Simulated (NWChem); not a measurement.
System: GaH4SCl; SMILES of its parts S.[Cl][GaH2]

```xyz
7

Ga     0.8108     0.2843    -0.0001
H      1.4776     0.1304    -1.4058
H      1.4774     0.1306     1.4059
Cl    -1.0027     1.5260     0.0000
S     -0.5198    -1.9906    -0.0003
H     -1.3596    -1.5862     0.9788
H     -1.3656    -1.5810    -0.9720
```
Atoms are numbered in this order, from 1.

Computed with NWChem. Structure relaxed at the PBE0/def2-SVP level. Total energies compare along this basis series because the functional is fixed.

| level | basis functions | energy (Ha) | highest occupied level (eV) | orbital gap (eV) | dipole (D) |
|---|---|---|---|---|---|
| PBE/def2-SVP | 88 | -2784.5155 | -6.35 | 5.20 | 3.46 |
| PBE/def2-SVPD | 124 | -2784.5322 | -6.68 | 5.14 | 3.41 |
| PBE/def2-TZVP | 146 | -2785.0651 | -6.58 | 4.95 | 3.40 |
| PBE/def2-TZVPP | 188 | -2785.0669 | -6.58 | 4.95 | 3.40 |
